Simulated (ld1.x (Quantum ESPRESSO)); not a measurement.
# Pseudopotential generation for zirconium: PAW, PBE, scalar-relativistic.

Input for ld1.x (Quantum ESPRESSO) 7.5:

```
&input
   title='Zr', zed=40., rel=1, dft='PBE', iswitch=3,
   config='[Kr] 4d2 5s1 5p1',
   nld=3, rlderiv=3.80, eminld=-4.0, emaxld=5.0, deld=0.02
 /
 &inputp
   pseudotype=3, lpaw=.true., tm=.true., lloc=-1, rcloc=1.20,
   nlcc=.true., rcore=0.70,
   which_augfun='BESSEL', rmatch_augfun=1.35,
   file_pseudopw='Zr.UPF', file_wfcaegen='ae.wfc', file_wfcncgen='nc.wfc', file_beta='beta', file_chi='chi', file_wfcusgen='us.wfc'
 /
6
5S  1  0   1.00   0.00  2.75  3.50  0.0
5S  1  0   0.00   0.10  2.75  3.50  0.0
4P  2  1   6.00   0.00  1.80  2.10  0.0
5P  3  1   1.00   0.00  1.80  2.10  0.0
4D  3  2   2.00   0.00  1.45  1.55  0.0
4D  3  2   0.00   1.80  1.45  1.55  0.0
 &test
   configts(1)='4p6 4d2 5s1 5p1'
 /
```

Command:

```bash
ld1.x < Zr.in > Zr.out
```

Resulting log (shortened: banner, matrices, multipoles, cross overlaps and the repeated all-electron block are left out):

```
Program LD1 v.7.5
     --------------------------- All-electron run ----------------------------

     Zr
     scalar relativistic calculation

     atomic number is 40.00
     dft =PBE   lsd =0 sic =0 latt =0  beta=0.20 tr2=1.0E-14
     Exchange-correlation= PBE
                           (   1   4   3   4   0   0   0)
     mesh =1225 r(mesh) = 100.59681 a.u. xmin = -7.00 dx = 0.01250
     1 Ry =  13.60569312 eV, c = 137.03599908

     n l     nl                  e(Ry)          e(Ha)          e(eV)
     1 0     1S 1( 2.00)     -1310.2158      -655.1079    -17826.3941
     2 0     2S 1( 2.00)      -181.6206       -90.8103     -2471.0743
     2 1     2P 1( 6.00)      -161.9679       -80.9839     -2203.6850
     3 0     3S 1( 2.00)       -29.8411       -14.9205      -406.0088
     3 1     3P 1( 6.00)       -23.4384       -11.7192      -318.8954
     4 0     4S 1( 2.00)        -4.0971        -2.0485       -55.7437
     4 1     4P 1( 6.00)        -2.4766        -1.2383       -33.6955
     3 2     3D 1(10.00)       -12.9316        -6.4658      -175.9432
     4 2     4D 1( 2.00)        -0.3420        -0.1710        -4.6526
     5 0     5S 1( 1.00)        -0.3790        -0.1895        -5.1568
     5 1     5P 1( 1.00)        -0.1503        -0.0751        -2.0448

     final scf error:  2.2E-15 reached in  24 iterations

     Etot =   -7196.843245 Ry,   -3598.421623 Ha,  -97918.040652 eV

     Ekin =    7399.948240 Ry,    3699.974120 Ha,  100681.424878 eV
     Encl =  -17325.507320 Ry,   -8662.753660 Ha, -235725.535794 eV
     Eh   =    2956.419793 Ry,    1478.209897 Ha,   40224.140453 eV
     Exc  =    -227.703959 Ry,    -113.851979 Ha,   -3098.070189 eV

     normalization and overlap integrals

     s(1S/1S) =  1.000000  <r> =   0.0371  <r2> =    0.0019  r(max) =   0.0241
     s(2S/2S) =  1.000000  <r> =   0.1626  <r2> =    0.0312  r(max) =   0.1368
     s(2P/2P) =  1.000000  <r> =   0.1417  <r2> =    0.0245  r(max) =   0.1093
     s(3S/3S) =  1.000000  <r> =   0.4584  <r2> =    0.2410  r(max) =   0.4060
     s(3P/3P) =  1.000000  <r> =   0.4621  <r2> =    0.2489  r(max) =   0.4010
     s(4S/4S) =  1.000000  <r> =   1.2128  <r2> =    1.6681  r(max) =   1.0764
     s(4P/4P) =  1.000000  <r> =   1.3673  <r2> =    2.1459  r(max) =   1.1748
     s(3D/3D) =  1.000000  <r> =   0.4525  <r2> =    0.2477  r(max) =   0.3495
     s(4D/4D) =  1.000000  <r> =   2.2284  <r2> =    6.1710  r(max) =   1.5859
     s(5S/5S) =  1.000000  <r> =   3.6606  <r2> =   15.2785  r(max) =   3.1147
     s(5P/5P) =  1.000000  <r> =   4.9536  <r2> =   28.3854  r(max) =   4.0496

     ------------------------ End of All-electron run ------------------------

     --------------------- Generating PAW atomic setup --------------------

      Generating local potential from pseudized AE potential:
      Matching radius rcloc =   1.2000

      Local pseudo, rcloc= 1.205 Estimated cut-off energy=    16.84 Ry

      Computing core charge for nlcc:

       r > 0.70 : true rho core
       r < 0.70 : rho core = a sin(br)/r    a=  36.32  b=   3.71

      Integrated core pseudo-charge :  11.01
      Wfc-us  5S rcutus= 3.529  Estimated cut-off energy=     3.73 Ry
      Wfc-us  5S rcutus= 3.529  Estimated cut-off energy=     4.79 Ry
      Wfc-us  4P rcutus= 2.088  Estimated cut-off energy=    19.38 Ry
      Wfc-us  5P rcutus= 2.088  Estimated cut-off energy=    35.55 Ry
      Wfc-us  4D rcutus= 1.547  Estimated cut-off energy=    46.19 Ry
      Wfc-us  4D rcutus= 1.547  Estimated cut-off energy=    51.26 Ry

     Required augmentation: BESSEL   radius:    1.350000
     Suggested rho cutoff for augmentation:  53.29 Ry

     Estimated PAW energy = -276.402572 Ryd

     ------------------- End of pseudopotential generation -------------------

     Computing logarithmic derivative in   3.78063
     Computing logarithmic derivative in   3.78063
     Computing the partial wave expansion
     R is outside the sphere for l=    0 j= 0.00
     R is outside the sphere for l=    0 j= 0.00
     R is outside the sphere for l=    1 j= 0.00
     R is outside the sphere for l=    1 j= 0.00
     R is outside the sphere for l=    2 j= 0.00
     R is outside the sphere for l=    2 j= 0.00

     ---------------------- Testing the pseudopotential ----------------------

     Zr
     scalar relativistic calculation

     atomic number is 40.00   valence charge is 10.00
     dft = SLA  PW   PBX  PBC   lsd =0 sic =0 latt =0  beta=0.20 tr2=1.0E-14
     mesh =1225 r(mesh) = 100.59681 xmin = -7.00 dx = 0.01250

     n l     nl             e AE (Ry)        e PS (Ry)    De AE-PS (Ry)
     2 1     4P   1( 6.00)       -2.47658       -2.47657       -0.00001
     3 2     4D   1( 2.00)       -0.34196       -0.34195       -0.00001
     1 0     5S   1( 1.00)       -0.37902       -0.37902        0.00000
     3 1     5P   1( 1.00)       -0.15029       -0.15029       -0.00000

     eps = 7.2E-15  iter =  4

     Etot =   -7196.843245 Ry,   -3598.421623 Ha,  -97918.040652 eV
     Etotps =  -276.402561 Ry,    -138.201281 Ha,   -3760.648425 eV

     Ekin =     100.574185 Ry,      50.287092 Ha,    1368.381491 eV
     Encl =    -196.118963 Ry,     -98.059482 Ha,   -2668.334428 eV
     Ehrt =      46.846205 Ry,      23.423103 Ha,     637.375093 eV
     Ecxc =    -227.703988 Ry,    -113.851994 Ha,   -3098.070581 eV
     (Ecc =     -25.669057 Ry,     -12.834529 Ha,    -349.245314 eV)

     ---------------------- End of pseudopotential test ----------------------
```

The ghost test of this file was not conclusive. Its overlap operator is not positive definite in a basis up to 400 Ry (lowest eigenvalue s -0.29, p -0.16), so the file is unfit for use: the generalised eigenproblem breaks down once the basis is large enough, and its test numbers describe a broken file.

Generation and configuration tests took about 0.86 s on one core of a shared server CPU.
